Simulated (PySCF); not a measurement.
What happened in this job?

A core-ionisation job on CH6N2O2Si, SMILES `N[SiH](N)C(=O)O`. Computed with PySCF, delta-SCF UKS HF, pcX-2 on the ionised atom, pcseg-1 elsewhere, spin-free X2C.

Driver input (Å, PBE0-D3(BJ)/def2-SVP geometry):

```
{"job": {"kind": "xps", "xc": "HF"}, "charge": 0, "multiplicity": 1}
N     -0.7294     1.4678    -0.4048
Si    -0.4658     0.0033     0.4500
N     -1.6052    -1.1775    -0.0462
C      1.3742    -0.4180     0.0409
O      1.8305    -1.5338     0.0548
O      2.1398     0.6557    -0.2440
H      0.0673     2.0671    -0.5880
H     -1.5963     1.9868    -0.3350
H     -0.5389    -0.0016     1.9457
H     -1.7043    -1.4165    -1.0267
H     -1.7810    -1.9771     0.5511
H      3.0371     0.3195    -0.4157
```

Output:

```
ground state, core basis on atom 0 (N), 149 functions
  cycle   1  E = -589.50133724  |g| = 7.99e-01
  cycle   2  E = -589.59500354  |g| = 5.54e-01
  cycle   3  E = -589.65066337  |g| = 8.20e-02
  cycle   4  E = -589.65278146  |g| = 3.66e-02
  cycle   5  E = -589.65314360  |g| = 9.32e-03
  cycle   6  E = -589.65320008  |g| = 4.32e-03
  cycle   7  E = -589.65321523  |g| = 1.56e-03
  cycle   8  E = -589.65321694  |g| = 4.66e-04
  E(ground) = -589.65321694 Eh
hole in N 1s of atom 0
  cycle   1  E = -574.10071080  |g| = 1.84e+00
  cycle   2  E = -574.53410491  |g| = 9.82e-01
  cycle   3  E = -574.78415554  |g| = 1.03e-01
  cycle   4  E = -574.78771351  |g| = 2.48e-02
  cycle   5  E = -574.78812744  |g| = 1.61e-02
  cycle   6  E = -574.78839447  |g| = 6.92e-03
  cycle   7  E = -574.78846609  |g| = 2.36e-03
  cycle   8  E = -574.78847269  |g| = 9.30e-04
  cycle   9  E = -574.78847373  |g| = 2.72e-04
  E(ion) = -574.78847373 Eh   <S^2> = 0.7745   hole on atom = 1.000   binding energy = 404.490 eV
ground state, core basis on atom 1 (Si), 160 functions
  cycle   1  E = -589.71810848  |g| = 7.72e-02
  cycle   2  E = -589.71845887  |g| = 1.15e-02
  cycle   3  E = -589.71848102  |g| = 5.03e-03
  cycle   4  E = -589.71848646  |g| = 1.03e-03
  cycle   5  E = -589.71848686  |g| = 3.54e-04
  E(ground) = -589.71848686 Eh
hole in Si 1s of atom 1
  cycle   1  E = -520.75273190  |g| = 4.32e+00
  cycle   2  E = -521.67305414  |g| = 1.01e+00
  cycle   3  E = -521.78215708  |g| = 1.35e-01
  cycle   4  E = -521.78765790  |g| = 5.82e-02
  cycle   5  E = -521.78899087  |g| = 1.17e-02
  cycle   6  E = -521.78906900  |g| = 4.60e-03
  cycle   7  E = -521.78909151  |g| = 1.97e-03
  cycle   8  E = -521.78909783  |g| = 1.03e-03
  cycle   9  E = -521.78910022  |g| = 4.52e-04
  E(ion) = -521.78910022 Eh   <S^2> = 0.7539   hole on atom = 1.000   binding energy = 1848.453 eV
hole in Si 2p of atom 1
  cycle   1  E = -585.46784169  |g| = 1.21e+00
  cycle   2  E = -585.73630032  |g| = 4.23e-01
  cycle   3  E = -585.77613274  |g| = 6.70e-02
  cycle   4  E = -585.77771439  |g| = 3.12e-02
  cycle   5  E = -585.77816532  |g| = 8.69e-03
  cycle   6  E = -585.77824042  |g| = 4.59e-03
  cycle   7  E = -585.77827368  |g| = 2.30e-03
  cycle   8  E = -585.77828461  |g| = 1.14e-03
  cycle   9  E = -585.77828820  |g| = 6.36e-04
  cycle  10  E = -585.77828944  |g| = 5.30e-04
  cycle  11  E = -585.77829049  |g| = 4.61e-04
  E(ion) = -585.77829049 Eh   <S^2> = 0.7590   hole on atom = 1.002   binding energy = 107.218 eV
  2p3/2 = 107.012 eV   2p1/2 = 107.606 eV
ground state, core basis on atom 3 (C), 149 functions
  cycle   1  E = -589.64926795  |g| = 3.88e-02
  cycle   2  E = -589.64948071  |g| = 1.18e-02
  cycle   3  E = -589.64950264  |g| = 6.05e-03
  cycle   4  E = -589.64950998  |g| = 1.07e-03
  cycle   5  E = -589.64951029  |g| = 3.69e-04
  E(ground) = -589.64951029 Eh
hole in C 1s of atom 3
  cycle   1  E = -578.28613614  |g| = 1.48e+00
  cycle   2  E = -578.53502462  |g| = 9.42e-01
  cycle   3  E = -578.79539411  |g| = 2.39e-01
  cycle   4  E = -578.81544295  |g| = 7.18e-02
  cycle   5  E = -578.81816022  |g| = 2.98e-02
  ... (40 cycles left out)
  cycle  46  E = -578.81255498  |g| = 2.71e-03
  cycle  47  E = -578.81256117  |g| = 2.72e-03
  cycle  48  E = -578.81257877  |g| = 2.72e-03
  cycle  49  E = -578.81254547  |g| = 2.71e-03
  cycle  50  E = -578.81242919  |g| = 2.90e-03
hole again with damping 0.5
  cycle   1  E = -578.28613614  |g| = 1.48e+00
  cycle   2  E = -578.53502462  |g| = 9.42e-01
  cycle   3  E = -578.81069496  |g| = 1.10e-01
  cycle   4  E = -578.81523873  |g| = 5.29e-02
  cycle   5  E = -578.81669871  |g| = 3.71e-02
  ... (70 cycles left out)
  cycle  76  E = -578.81245820  |g| = 2.82e-03
  cycle  77  E = -578.81235654  |g| = 3.18e-03
  cycle  78  E = -578.81254322  |g| = 2.69e-03
  cycle  79  E = -578.81322300  |g| = 5.70e-03
  cycle  80  E = -578.81257559  |g| = 2.73e-03
hole again, all orbitals by overlap
  cycle   1  E = -578.28613614  |g| = 1.48e+00
  cycle   2  E = -578.53502462  |g| = 9.42e-01
  cycle   3  E = -578.81069496  |g| = 1.10e-01
  cycle   4  E = -578.81523873  |g| = 5.29e-02
  cycle   5  E = -578.81669871  |g| = 3.71e-02
  ... (70 cycles left out)
  cycle  76  E = -578.81245820  |g| = 2.82e-03
  cycle  77  E = -578.81235654  |g| = 3.18e-03
  cycle  78  E = -578.81254322  |g| = 2.69e-03
  cycle  79  E = -578.81322300  |g| = 5.70e-03
  cycle  80  E = -578.81257559  |g| = 2.73e-03
  E(ion) = -578.81257559 Eh   <S^2> = 0.9104   hole on atom = 1.000   binding energy = 294.888 eV
ground state, core basis on atom 4 (O), 149 functions
  cycle   1  E = -589.66832910  |g| = 3.65e-02
  cycle   2  E = -589.66841469  |g| = 1.56e-02
  cycle   3  E = -589.66844828  |g| = 6.78e-03
  cycle   4  E = -589.66845609  |g| = 4.99e-04
  E(ground) = -589.66845609 Eh
hole in O 1s of atom 4
  cycle   1  E = -569.10542320  |g| = 2.20e+00
  cycle   2  E = -569.61157930  |g| = 1.21e+00
  cycle   3  E = -569.92280760  |g| = 1.30e-01
  cycle   4  E = -569.92831026  |g| = 4.46e-02
  cycle   5  E = -569.92921002  |g| = 1.75e-02
  cycle   6  E = -569.92950927  |g| = 7.48e-03
  cycle   7  E = -569.92956634  |g| = 2.62e-03
  cycle   8  E = -569.92957773  |g| = 1.16e-03
  cycle   9  E = -569.92958034  |g| = 4.84e-04
  E(ion) = -569.92958034 Eh   <S^2> = 0.7708   hole on atom = 1.000   binding energy = 537.122 eV
ground state, core basis on atom 5 (O), 149 functions
  cycle   1  E = -589.66958163  |g| = 5.03e-02
  cycle   2  E = -589.66975882  |g| = 2.97e-02
  cycle   3  E = -589.66990843  |g| = 6.74e-03
  cycle   4  E = -589.66991678  |g| = 6.25e-04
  cycle   5  E = -589.66991691  |g| = 2.99e-04
  E(ground) = -589.66991691 Eh
hole in O 1s of atom 5
  cycle   1  E = -569.04550791  |g| = 2.20e+00
  cycle   2  E = -569.53401799  |g| = 1.19e+00
  cycle   3  E = -569.83702729  |g| = 1.64e-01
  cycle   4  E = -569.84369291  |g| = 8.30e-02
  cycle   5  E = -569.84624755  |g| = 1.66e-02
  ... (3 cycles left out)
  cycle   9  E = -569.84665053  |g| = 1.58e-03
  cycle  10  E = -569.84666165  |g| = 1.47e-03
  cycle  11  E = -569.84668093  |g| = 1.29e-03
  cycle  12  E = -569.84671954  |g| = 7.98e-04
  cycle  13  E = -569.84673371  |g| = 3.82e-04
  E(ion) = -569.84673371 Eh   <S^2> = 0.7807   hole on atom = 1.000   binding energy = 539.416 eV
```

The program numbers atoms from 0. The 2p3/2 and 2p1/2 values come from a spin–orbit splitting computed afterwards; their 2:1 mean is the average over the three 2p orbitals and can differ from the one hole solved.

Q: Which binding energies of this run can't be used, and why?

A: 1 of 6 holes failed. The driver asks that ground and ion SCF both reach |g| < 5e-4 and that the core orbital is emptied to over 0.9. Failed: C1s on atom 3 (core orbital emptied to 1.000, ⟨S²⟩ = 0.910, so the hole stayed but an SCF missed its threshold). Passed: N1s on atom 0, Si1s on atom 1, Si2p on atom 1, O1s on atom 4, O1s on atom 5.

Q: How can it be mended?

A: Discard what failed. Damping and filling all orbitals by overlap were tried in this run and didn't help; a first stage with the core hole frozen, a second-order or squared-gradient solver, or a restricted open-shell scheme is left to try.

Cost: the PySCF run behind this (12 atoms in its input) lasted 63 s of wall time on one thread of Arm Neoverse V2, with a peak memory of 0.56 GiB. The host was shared with other jobs.
